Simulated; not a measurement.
Bh3+, configuration [Rn] 5f14 6d3.75 6f0.25 (fractional occupations, a model configuration). All-electron calculation, Dirac Kohn-Sham, PBE, spin-unpolarised, spherical densities, finite nucleus; open shells are shared between the two j in proportion to 2j + 1; Fermi nuclear charge, rms radius 5.97 fm (estimated from 0.836 A^(1/3) + 0.57 fm). Program: a radial shooting solver on a logarithmic mesh with Libxc functionals.

Unscreened Slater integrals over Kohn-Sham orbitals (cm^-1). Large and small components are both included.

integral,value
"F0(6f7/2,6f7/2)",46615
"F2(6f7/2,6f7/2)",25009
"F4(6f7/2,6f7/2)",16491
"F6(6f7/2,6f7/2)",12125
"F0(6f7/2,6f5/2)",46873
"F2(6f7/2,6f5/2)",25106
"F4(6f7/2,6f5/2)",16541
"G2(6f7/2,6f5/2)",25100
"G4(6f7/2,6f5/2)",16538
"G6(6f7/2,6f5/2)",12155
"F0(6f7/2,6d5/2)",57797
"F2(6f7/2,6d5/2)",19283
"F4(6f7/2,6d5/2)",10215
"G1(6f7/2,6d5/2)",15122
"G3(6f7/2,6d5/2)",9318.1
"G5(6f7/2,6d5/2)",6604.4
"F0(6f7/2,6d3/2)",58087
"F2(6f7/2,6d3/2)",18153
"G3(6f7/2,6d3/2)",8081.6
"G5(6f7/2,6d3/2)",5745.3
"F0(6f5/2,6f5/2)",47138
"F2(6f5/2,6f5/2)",25213
"F4(6f5/2,6f5/2)",16599
"F0(6f5/2,6d5/2)",58453
"F2(6f5/2,6d5/2)",19853
"F4(6f5/2,6d5/2)",10627
"G1(6f5/2,6d5/2)",16089
"G3(6f5/2,6d5/2)",9873.1
"G5(6f5/2,6d5/2)",6984.0
"F0(6f5/2,6d3/2)",58758
"F2(6f5/2,6d3/2)",18718
"G1(6f5/2,6d3/2)",13964
"G3(6f5/2,6d3/2)",8614.0
"F0(6d5/2,6d5/2)",102490
"F2(6d5/2,6d5/2)",55119
"F4(6d5/2,6d5/2)",36988
"F0(6d5/2,6d3/2)",105160
"F2(6d5/2,6d3/2)",56381
"G2(6d5/2,6d3/2)",56157
"G4(6d5/2,6d3/2)",37707
"F0(6d3/2,6d3/2)",108120
"F2(6d3/2,6d3/2)",58094

The calculation behind this took 0.29 s on one thread of Arm Neoverse N1. The host was shared with other jobs.
